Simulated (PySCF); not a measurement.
How the method moves the adiabatic energies of losing or gaining an electron of ethyl fluoride

Structure: `CCF` (C2H5F).

All levels share the PBE0-D3(BJ)/def2-SVP structures and the PBE0-D3(BJ)/def2-SVP thermal terms; only the single-point energies (PySCF) change. Values are adiabatic energies of losing or gaining an electron (0 K, eV).

```tsv
level	ionisation energy to the radical cation
CAM-B3LYP-D3(BJ)/ma-def2-TZVP (grid 2, diis space 4)	11.45
ωB97X-D3(BJ)/ma-def2-TZVP	11.53
```

The spread: 0.09 eV, from 11.45 to 11.53.

Differences come from unrounded values, so a last digit can differ from that of the printed terms.

---

4-fluorobenzotrifluoride: adiabatic energies of losing or gaining an electron at several levels

Structure: `Fc1ccc(C(F)(F)F)cc1` (C7H4F4).

All levels share the PBE0-D3(BJ)/def2-SVP structures and the PBE0-D3(BJ)/def2-SVP thermal terms; only the single-point energies (PySCF) change. Values are adiabatic energies of losing or gaining an electron (0 K, eV).

```csv
level,ionisation energy to the radical cation
LDA/cc-pVDZ,9.35
ωB97X-D3(BJ)/ma-def2-SVP,9.69
```

The spread: 0.34 eV, from 9.35 to 9.69.

Known limits: ma-def2-SVP is a small basis, whose errors can reach tens of kJ/mol.

---

# 4-fluorobenzaldehyde: adiabatic energies of losing or gaining an electron at several levels

Structure: `O=Cc1ccc(F)cc1` (C7H5FO).

All levels share the PBE0-D3(BJ)/def2-SVP structures and the PBE0-D3(BJ)/def2-SVP thermal terms; only the single-point energies (PySCF) change. Values are adiabatic energies of losing or gaining an electron (0 K, eV).

```
                    level  ionisation energy to the radical cation    time
   PBE-D3(BJ)/aug-cc-pVDZ                                     8.99  10 min
ωB97X-D3(BJ)/ma-def2-TZVP                                     9.40       –
     LC-ωPBE/ma-def2-TZVP                                     9.45  11 min
```

Times are wall times for all single points of a level on 1 thread of Intel Xeon Platinum 8488C, a shared host; the dash marks the run that also made the structures. LC-ωPBE, PBE ran on a slower path of this set-up, which computes the density-fitting integrals anew in every SCF cycle while the other levels store them. So the times needn't show the usual order of cost, and those levels read slower than they are.

The spread: 0.46 eV, from 8.99 to 9.45.
